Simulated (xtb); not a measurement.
xtb input (GFN1-xTB):

```bash
xtb mol.xyz --gfn 1 --opt tight --chrg 0 --uhf 0
```
mol.xyz:
```
4

In    -0.00000000     0.00000000    -0.00000000
H      0.72485163    -0.48871366     1.49348754
H     -0.38147619     1.66585159    -0.27234235
H     -0.34337544    -1.17713793    -1.22114519
```

End of the output:

```
         :::::::::::::::::::::::::::::::::::::::::::::::::::::
         ::                     SUMMARY                     ::
         :::::::::::::::::::::::::::::::::::::::::::::::::::::
         :: total energy              -3.126640783754 Eh    ::
         :: gradient norm              0.000070170330 Eh/a0 ::
         :: HOMO-LUMO gap              7.374940458623 eV    ::
         ::.................................................::
         :: SCC energy                -3.141247498324 Eh    ::
         :: -> electrostatic           0.004185721108 Eh    ::
         :: repulsion energy           0.015057582157 Eh    ::
         :: dispersion energy         -0.000450867587 Eh    ::
         :: halogen bond corr.         0.000000000000 Eh    ::
         :: add. restraining           0.000000000000 Eh    ::
         :: total charge               0.000000000000 e     ::
         :::::::::::::::::::::::::::::::::::::::::::::::::::::

           -------------------------------------------------
          |                Property Printout                |
           -------------------------------------------------

    * Orbital Energies and Occupations

         #    Occupation            Energy/Eh            Energy/eV
      -------------------------------------------------------------
         1        2.0000           -0.6580434             -17.9063
         2        2.0000           -0.4291978             -11.6791
         3        2.0000           -0.4291978             -11.6791 (HOMO)
         4                         -0.1581738              -4.3041 (LUMO)
         5                         -0.1320400              -3.5930
         6                         -0.1320400              -3.5930
         7                         -0.1318260              -3.5872
         8                         -0.1318260              -3.5872
         9                         -0.1257401              -3.4216
        10                         -0.0769390              -2.0936
        11                         -0.0431066              -1.1730
        12                         -0.0431066              -1.1730
        13                          0.1362996               3.7089
        14                          0.6315851              17.1863
        15                          0.6315851              17.1863
      -------------------------------------------------------------
                  HL-Gap            0.2710241 Eh            7.3749 eV
             Fermi-level           -0.2936858 Eh           -7.9916 eV

  Mulliken/CM5 charges         n(s)   n(p)   n(d)
     1In    0.32114  0.18615   1.532  1.122  0.025
     2H    -0.10705 -0.06205   1.107  0.000  0.000
     3H    -0.10705 -0.06205   1.107  0.000  0.000
     4H    -0.10705 -0.06205   1.107  0.000  0.000

Wiberg/Mayer (AO) data.
largest (>0.10) Wiberg bond orders for each atom

 ---------------------------------------------------------------------------
     #   Z sym  total        # sym  WBO       # sym  WBO       # sym  WBO
 ---------------------------------------------------------------------------
     1  49 In   2.355 --     3 H    0.785     2 H    0.785     4 H    0.785
     2   1 H    0.995 --     1 In   0.785     3 H    0.105     4 H    0.105
     3   1 H    0.995 --     1 In   0.785     2 H    0.105     4 H    0.105
     4   1 H    0.995 --     1 In   0.785     2 H    0.105     3 H    0.105
 ---------------------------------------------------------------------------

Topologies differ in total number of bonds
Writing topology from bond orders to xtbtopo.mol

 dipole moment from electron density (au)
     X       Y       Z
   0.0000   0.0000   0.0000  total (Debye):    0.000

           -------------------------------------------------
          |                Geometry Summary                 |
           -------------------------------------------------

      molecular mass/u    :      117.8419089
   center of mass at/Å    :        0.0000000       0.0000000       0.0000000
  moments of inertia/u·Å² :        0.4416956E+01   0.4416956E+01   0.8833912E+01
rotational constants/cm⁻¹ :        0.3816572E+01   0.3816572E+01   0.1908286E+01

 * 3 selected distances

     #   Z          #   Z                                           value/Å
Note: The following floating-point exceptions are signalling: IEEE_UNDERFLOW_FLAG IEEE_DENORMAL
normal termination of xtb
     1  49 In       2   1 H                                       1.7092217
     1  49 In       3   1 H                                       1.7092217 (max)
     1  49 In       4   1 H                                       1.7092217 (min)

 * 1 distinct bonds (by element types)

   Z      Z             #   av. dist./Å        max./Å        min./Å
   1 H   49 In          3     1.7092217     1.7092217     1.7092217

optimized geometry written to: xtbopt.xyz

           -------------------------------------------------
          | TOTAL ENERGY               -3.126640783754 Eh   |
          | GRADIENT NORM               0.000070170330 Eh/α |
          | HOMO-LUMO GAP               7.374940458623 eV   |
           -------------------------------------------------

------------------------------------------------------------------------
------------------------------------------------------------------------
 total:
 SCF:
 ANC optimizer:
```
